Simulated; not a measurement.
Removal energies from the seaborgium ion Sg13+, [Hg] 5f12 6p1, by Delta-SCF beside the eigenvalue of the level emptied. All-electron calculation, scalar-relativistic Kohn-Sham, PBE, spin-polarised, spherical densities, finite nucleus; Fermi nuclear charge, rms radius of each element as measured or else 0.836 A^(1/3) + 0.57 fm. Program: a radial shooting solver on a logarithmic mesh with Libxc functionals. Open shells are filled with parallel spins first.

removed from          final configuration  Delta-SCF (eV)  -eigenvalue (eV)
6p                              [Hg] 5f12          245.58            236.59
5f                          [Hg] 5f11 6p1          257.07            244.18
6s            [Xe] 4f14 5d10 5f12 6s1 6p1          306.27            296.02
5d             [Xe] 4f14 5d9 5f12 6s2 6p1          427.49            413.43

Time and hardware: 5 timed runs behind this took 0.33 to 0.35 s of wall time each (median 0.34 s), on one thread (processor not recorded).
